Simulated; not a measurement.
A set of 12 reactions (ligand exchange), with CCSD(T)/CBS values in kJ/mol:

| reaction | ΔE |
| --- | --- |
| `[Cl][InH][Cl]` + `C[SeH]` → `C[Se][InH][Cl]` + HCl | -1.0 |
| `O[Si@H](Cl)C[Si@H](O)Cl` + `N[SiH](O)F` → `O[Si@H](F)N[Si@H](O)Cl` + `C[SiH](O)Cl` | -61.3 |
| `N=C=C[SiH2][GeH3]` + `OC(O)F` → `OC(F)[O][GeH3]` + `N=C=C[SiH3]` | -14.6 |
| `F[SiH](Cl)[GeH2][Cl]` + `O[SiH](S)Cl` → `O[SiH](Cl)[S][GeH2][Cl]` + `F[SiH2]Cl` | -55.6 |
| `[SH][Mg][Cl]` + NH₃ → `[NH2][Mg][Cl]` + H₂S | 74.4 |
| `O[SiH2][SiH]([SiH3])Cl` + `OB(O)[TeH]` → `OB(O)[Te][SiH3]` + `O[SiH2][SiH2]Cl` | -61.5 |
| `O[Si](O)(F)N[SiH2]F` + `OCF` → `FCO[SiH2]F` + `N[Si](O)(O)F` | -25.5 |
| `[SiH3][BH][AlH][SiH3]` + HCl → `[SiH3]BCl` + `[AlH2][SiH3]` | -105.4 |
| `CS[SiH2][SeH]` + CH₃OH → `CO[SiH2]SC` + H₂Se | -35.1 |
| `[NH2][Al]([NH2])[F]` + `N[SiH3]` → `[NH2][Al]([F])[NH][SiH3]` + NH₃ | -16.5 |
| `[CH3][Al]([OH])[Se][GaH2]` + `CNC` → `C[N](C)[GaH2]` + `[CH3][Al]([OH])[SeH]` | 94.2 |
| `F[SiH2]C(F)S` + `O[SiH2]O` → `O[SiH2]O[SiH2]F` + `FCS` | -142.5 |

Isolated molecules relaxed with PBE0-D4/def2-TZVP; ΔE leaves out vibrations. CCSD(T)/CBS adds triple-zeta CCSD(T) − MP2 to the extrapolated MP2 energy (def2 sets, frozen cores). This one scheme is used for every species. DFT in def2-TZVPP. Elements past krypton have def2 core potentials. For Ga, Ge, In, Mg, Se, Te outer-core shells are correlated without core-valence functions, which leaves a few kJ/mol of doubt a bond. Scalar relativity is left out up to krypton. Each species was taken in one conformer, which may not be the lowest. Close contacts that the SMILES don't draw, and that count in the energies: Ga···O 2.10 Å in `[CH3][Al]([OH])[Se][GaH2]`.

Problem. Give the mean, mean absolute and largest difference (level minus CCSD(T)/CBS, kJ/mol) for: PBE-D4, r2SCAN-D4, ωB97X-V, B2PLYP, PBE, r2SCAN, PBE0, HF/def2-TZVPP, SCS-MP2/def2-TZVPP, CCSD/def2-TZVPP, CCSD(T)/def2-TZVPP, MP2/def2-QZVPP, HF/CBS(def2), CCSD/CBS(def2). (Estimate.)

Solution. The calculation gave: 
```
             level  mean  mean absolute  largest
            PBE-D4   7.0            7.7     19.3
         r2SCAN-D4   2.5            2.7      6.4
           ωB97X-V   0.8            3.5     10.3
            B2PLYP  -1.9            4.3      7.5
               PBE   7.2            8.0     17.7
            r2SCAN   2.5            2.9      6.1
              PBE0   6.3            6.3     11.8
     HF/def2-TZVPP  -4.7           13.1    -29.5
SCS-MP2/def2-TZVPP  -4.5            5.3    -13.0
   CCSD/def2-TZVPP  -1.0            3.1     -7.5
CCSD(T)/def2-TZVPP  -0.7            1.9     -5.6
    MP2/def2-QZVPP  -3.3            3.5     -9.7
      HF/CBS(def2)  -5.6           13.5    -32.5
    CCSD/CBS(def2)  -0.3            1.5     -4.6
```

The largest T1 diagnostic in the set is 0.015, for `C[N](C)[GaH2]` (customary mark 0.02).

CCSD(T)/CBS is a level of theory with its own doubt, and the functionals carry their triple-zeta basis error, so these figures describe this set and don't rank the functionals.

Wall-clock times of runs on species here (2 to 13 atoms): PBE-D4/def2-TZVPP single point (46 runs), 0.2 to 10 s each on 2 to 4 threads, plus one NVIDIA H100 GPU for 6 of the runs; r2SCAN-D4/def2-TZVPP single point (46 runs), 0.45 to 15 s each on 2 to 4 threads, plus one NVIDIA H100 GPU for 6 of the runs; wB97X-V/def2-TZVPP single point (46 runs), 0.45 to 17 s each on 2 to 4 threads, plus one NVIDIA H100 GPU for 6 of the runs; MP2/def2-QZVPP single point (34 runs), 2.6 to 40 s each on 2 to 4 threads, plus one NVIDIA H100 GPU for 6 of the runs; CCSD(T)/def2-TZVPP single point (46 runs), 0.25 s to 6.1 min each on 2 to 4 threads, plus one NVIDIA H100 GPU for 9 of the runs; PBE0-D4/def2-TZVP vibrational analysis (35 runs), 1.5 s to 4.3 min each on 2 to 4 threads, plus one NVIDIA H100 GPU for 2 of the runs. They ran on various AMD EPYC, Arm Neoverse and Intel Xeon processors (where recorded). Some hosts and some GPUs were shared with other jobs. The program was a development build.
